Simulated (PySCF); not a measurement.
Isomers of C7H13N.

All values: PBE0/pcSseg-1 (PySCF) at GFN2-xTB geometries, gas phase, one conformer each.

Question: Rank by the highest IAO charge on any atom, highest value first.
A. `C1C[C@@H]2N[C@H]1[C@@H](C2)C`
B. `[H]/[N:8]=[CH:7]/[C@@H:5]([CH2:4]/[CH:3]=[CH:2]/[CH3:1])[CH3:6]` with C2–C3–C4–C5 -113°, C3–C4–C5–C6 -63°, C4–C5–C7–N8 116°
C. 2,3,3-trimethylbutanenitrile, `C(C)(C)([C@H](C)C#N)C`

Answer: B (+0.247 e), A (+0.231 e), C (+0.162 e).

Question: Rank by the lowest Hirshfeld charge on any atom, lowest value first.
A. `[CH:1]#[C:2][C@H:3]([CH2:4][CH2:5][CH3:6])[NH:7][CH3:8]` with C2–C3–C4–C5 174°, C3–C4–C5–C6 178°, C2–C3–N7–C8 -67°
B. `[CH3:1][CH2:2][C:3]([CH3:4])([CH3:5])[C:6]1=[N:7][CH2:8]1` with C1–C2–C3–C4 -59°, C2–C3–C6–N7 -126°
C. `[CH2:1]=[N:2][CH2:3][C:4]([CH3:5])=[C:6]([CH3:7])[CH3:8]` with C1–N2–C3–C4 113°, N2–C3–C4–C5 -102°
D. `[CH2:1]=[CH:2][C@@H:3]([CH3:4])[CH:5]1[CH2:6][NH:7][CH2:8]1` with C1–C2–C3–C4 119°, C2–C3–C5–C6 169°, C3–C5–C6–N7 -132°, C5–C6–N7–C8 14°, C6–N7–C8–C5 -14°, C3–C5–C8–N7 133°
E. `[CH3:1]/[N:2]=[CH:3]\[CH2:4][CH:5]=[C:6]([CH3:7])[CH3:8]` with N2–C3–C4–C5 114°, C3–C4–C5–C6 88°
F. `[H]/[N:8]=[CH:7]/[C@@H:5]([CH2:4]/[CH:3]=[CH:2]/[CH3:1])[CH3:6]` with C2–C3–C4–C5 -113°, C3–C4–C5–C6 -63°, C4–C5–C7–N8 116°

Answer: F (-0.236 e), D (-0.189 e), B (-0.174 e), E (-0.162 e), A (-0.147 e), C (-0.125 e).

Question: Rank by HOMO energy, highest first.
A. `[CH3:1][CH2:2][C:3]([CH3:4])([CH3:5])[C:6]1=[N:7][CH2:8]1` with C1–C2–C3–C4 -59°, C2–C3–C6–N7 -126°
B. `[CH2:1]=[CH:2][C@@H:3]([CH3:4])[CH:5]1[CH2:6][NH:7][CH2:8]1` with C1–C2–C3–C4 119°, C2–C3–C5–C6 169°, C3–C5–C6–N7 -132°, C5–C6–N7–C8 14°, C6–N7–C8–C5 -14°, C3–C5–C8–N7 133°
C. `[CH3:1]/[N:2]=[CH:3]\[CH2:4][CH:5]=[C:6]([CH3:7])[CH3:8]` with N2–C3–C4–C5 114°, C3–C4–C5–C6 88°
D. `[H]/[N:8]=[CH:7]/[C@@H:5]([CH2:4]/[CH:3]=[CH:2]/[CH3:1])[CH3:6]` with C2–C3–C4–C5 -113°, C3–C4–C5–C6 -63°, C4–C5–C7–N8 116°
E. `[NH2:1][CH2:2][C@@H:3]1[CH:4]=[CH:5][CH2:6][CH2:7][CH2:8]1` with H–N1–C2–C3 -63° and 56°, N1–C2–C3–C4 -177°, C2–C3–C4–C5 -137°, C4–C5–C6–C7 -16°, C5–C6–C7–C8 48°, C6–C7–C8–C3 -64°
F. 2,3,3-trimethylbutanenitrile (`C[C@H](C#N)C(C)(C)C`)

Answer: B (-6.26 eV), C (-6.39 eV), E (-6.59 eV), D (-6.86 eV), A (-7.33 eV), F (-9.00 eV).

All values together:

```
                    SMILES  μ (D)  HOMO (eV)  LUMO (eV)  lowest IAO charge (e)  highest IAO charge (e)  lowest Hirshfeld charge (e)  highest Hirshfeld charge (e)
            C=NCC(C)=C(C)C   1.17      -6.40      -0.14             -0.434 (C)              +0.161 (H)                 -0.125 (N/C)                    +0.050 (H)
C[C@@H]1C[C@@H]2CC[C@H]1N2   1.04      -6.64       1.23             -0.427 (N)              +0.231 (H)                   -0.176 (N)                    +0.105 (H)
          C/C=C(\C)C/C=N/C   1.25      -6.68      -0.09             -0.435 (C)              +0.157 (H)                   -0.145 (N)                  +0.048 (C/H)
            C/N=C\CC=C(C)C   1.85      -6.39       0.04             -0.428 (C)              +0.159 (H)                   -0.162 (N)                    +0.049 (H)
        C=C[C@@H](C)C1CNC1   1.23      -6.26       0.41             -0.435 (N)              +0.236 (H)                   -0.189 (N)                    +0.106 (H)
           C/N=C1/CCC1(C)C   1.80      -6.49       0.23             -0.413 (C)              +0.162 (C)                   -0.169 (N)                    +0.084 (C)
          NC[C@@H]1C=CCCC1   1.53      -6.59       0.56             -0.571 (N)              +0.239 (H)                   -0.241 (N)                    +0.106 (H)
       C[C@H](C#N)C(C)(C)C   4.02      -9.00       0.73             -0.422 (C)              +0.162 (H)                   -0.233 (N)                    +0.094 (C)
   [H]/N=C/[C@H](C)C/C=C/C   1.99      -6.86       0.13             -0.441 (N)              +0.247 (H)                   -0.236 (N)                    +0.108 (H)
     C[C@@H]1C=CC[C@@H]1CN   1.41      -6.70       0.71             -0.578 (N)              +0.242 (H)                   -0.235 (N)                    +0.109 (H)
           C#C[C@H](CCC)NC   0.53      -6.60       1.15             -0.416 (C)              +0.240 (H)                   -0.147 (N)                    +0.108 (H)
           CCC(C)(C)C1=NC1   2.94      -7.33       0.05             -0.420 (C)              +0.166 (C)                   -0.174 (N)                    +0.092 (C)
```

Conformers: `[CH2:1]=[N:2][CH2:3][C:4]([CH3:5])=[C:6]([CH3:7])[CH3:8]` with C1–N2–C3–C4 113°, N2–C3–C4–C5 -102°; `[CH3:1]/[CH:2]=[C:3](\[CH3:4])[CH2:5]/[CH:6]=[N:7]/[CH3:8]` with C2–C3–C5–C6 106°, C3–C5–C6–N7 101°; `[CH3:1]/[N:2]=[CH:3]\[CH2:4][CH:5]=[C:6]([CH3:7])[CH3:8]` with N2–C3–C4–C5 114°, C3–C4–C5–C6 88°; `[CH2:1]=[CH:2][C@@H:3]([CH3:4])[CH:5]1[CH2:6][NH:7][CH2:8]1` with C1–C2–C3–C4 119°, C2–C3–C5–C6 169°, C3–C5–C6–N7 -132°, C5–C6–N7–C8 14°, C6–N7–C8–C5 -14°, C3–C5–C8–N7 133°; `[NH2:1][CH2:2][C@@H:3]1[CH:4]=[CH:5][CH2:6][CH2:7][CH2:8]1` with H–N1–C2–C3 -63° and 56°, N1–C2–C3–C4 -177°, C2–C3–C4–C5 -137°, C4–C5–C6–C7 -16°, C5–C6–C7–C8 48°, C6–C7–C8–C3 -64°; `[H]/[N:8]=[CH:7]/[C@@H:5]([CH2:4]/[CH:3]=[CH:2]/[CH3:1])[CH3:6]` with C2–C3–C4–C5 -113°, C3–C4–C5–C6 -63°, C4–C5–C7–N8 116°; `[CH3:1][C@@H:2]1[CH:3]=[CH:4][CH2:5][C@@H:6]1[CH2:7][NH2:8]` with C5–C6–C7–N8 60°, C6–C7–N8–H 180° and 61°, C1–C2–C3–C4 -106°, C3–C4–C5–C6 -13°, C4–C5–C6–C7 149°, C1–C2–C6–C5 95°; `[CH:1]#[C:2][C@H:3]([CH2:4][CH2:5][CH3:6])[NH:7][CH3:8]` with C2–C3–C4–C5 174°, C3–C4–C5–C6 178°, C2–C3–N7–C8 -67°; `[CH3:1][CH2:2][C:3]([CH3:4])([CH3:5])[C:6]1=[N:7][CH2:8]1` with C1–C2–C3–C4 -59°, C2–C3–C6–N7 -126°.

Timing: 12 timed runs behind this (PBE0/pcSseg-1 NMR shielding; inputs of 21 atoms) needed 30 s to 2.2 min of wall time each (median 49 s), on one thread of various Arm Neoverse and Intel Xeon processors (where recorded). Some hosts were shared with other jobs.
